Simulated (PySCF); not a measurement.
An unknown is described by computed data only.

Elements present: C, F, H and N. Monoisotopic mass: 131.0547 u.

- Rotational structure: rotational constants A, B, C: 2.453, 1.272, 0.966 GHz [GFN2-xTB]
- NMR, other nuclei: isotropic shieldings of nuclei other than C and H, by class: -34 (1 N), 364 (1 F), 365 (1 F) ppm [GIAO PBE0/pcSseg-1]
- Dipole: 4.00 D [PBE0/pcSseg-1]
- 13C NMR: chemical shifts (computed TMS as zero) by class: 125.6 (1 C), 102.7 (1 C), 96.7 (1 C), 45.5 (1 C), 42.8 (1 C), 35.5 (1 C) ppm [GIAO PBE0/pcSseg-1]
- 1H NMR: chemical shifts (computed TMS as zero) by class: 5.48 (1 H), 5.20 (1 H), 3.30 (1 H), 2.63 (1 H), 2.62 (1 H), 2.58 (1 H), 1.80 (1 H) ppm [GIAO PBE0/pcSseg-1]

Gas-phase values; electronic properties from PySCF, density fitting. Levels stand in brackets. Isolated species at its GFN2-xTB geometry (one conformer only). Each NMR value is the plain mean over a class of atoms that symmetry, rotation or inversion makes alike.

**Question.** Which formula fits the mass and the elements?

**Answer.** C6H7F2N (calculated 131.0547). No other formula that holds each of these elements comes within 0.0003 u with a fitting electron parity and a possible valence count.

**Question.** Propose a structure and show how it fits.

**Answer.** Numbering: `[N:1]#[C:2][C@@H:3]1[CH2:4][C@@H:5]([F:6])[CH2:7][C@H:8]1[F:9]`. Its formula, C6H7F2N, gives 3 degrees of unsaturation: 1 ring and 2 π bonds in the structure found. 6 carbons fall into 6 classes; from least to most shielded: nitrile carbon [C2] (125.6 ppm), sp3 C–F carbon [C8] (102.7 ppm), sp3 C–F carbon [C5] (96.7 ppm), ring CH2 carbon [C7] (45.5 ppm), ring CH2 carbon [C4] (42.8 ppm), sp3 carbon next to a nitrile [C3] (35.5 ppm). Hydrogen classes from least to most shielded: 1 H on an sp3 C–F carbon, C8 (5.48 ppm), 1 H on an sp3 C–F carbon, C5 (5.20 ppm), 1 H on an sp3 carbon next to a nitrile, C3 (3.30 ppm), 1 H on a ring CH2 carbon, C4 (2.63 ppm), 1 H on a ring CH2 carbon, C7 (2.62 ppm), 1 H on a ring CH2 carbon, C7 (2.58 ppm), 1 H on a ring CH2 carbon, C4 (1.80 ppm). The other shieldings belong to: -34 ppm, nitrile nitrogen [N1]; 364 ppm, alkyl fluorine [F9]; 365 ppm, alkyl fluorine [F6]. The optimised geometry has point group C1 and is an asymmetric top. Structure: `N#C[C@@H]1C[C@@H](F)C[C@H]1F`. Computed isomers that give other values at the same levels: `C/C(CC#N)=C(\F)CF` (13C chemical shifts (computed TMS as zero) by class: 166.6 (1 C), 121.2 (1 C), 120.8 (1 C), 83.2 (1 C), 18.9 (1 C), 18.0 (1 C) ppm); `FC(F)Cn1cccc1` (rotational constant A: 4.212 GHz; this holds for the one conformer computed); `C/C=C(/F)C[C@H](F)C#N` (13C chemical shifts (computed TMS as zero) by class: 161.1 (1 C), 121.3 (1 C), 118.2 (1 C), 80.2 (1 C), 38.2 (1 C), 14.9 (1 C) ppm). The assignments are read from this structure; whether some other isomer fits the data as well wasn't checked. The mirror image fits equally.

Time and hardware: 4 timed runs behind this (inputs of 16 atoms) took 23 to 68 s of wall time each, on one thread of Arm Neoverse N1 or Arm Neoverse V2 (where recorded). Some hosts were shared with other jobs.
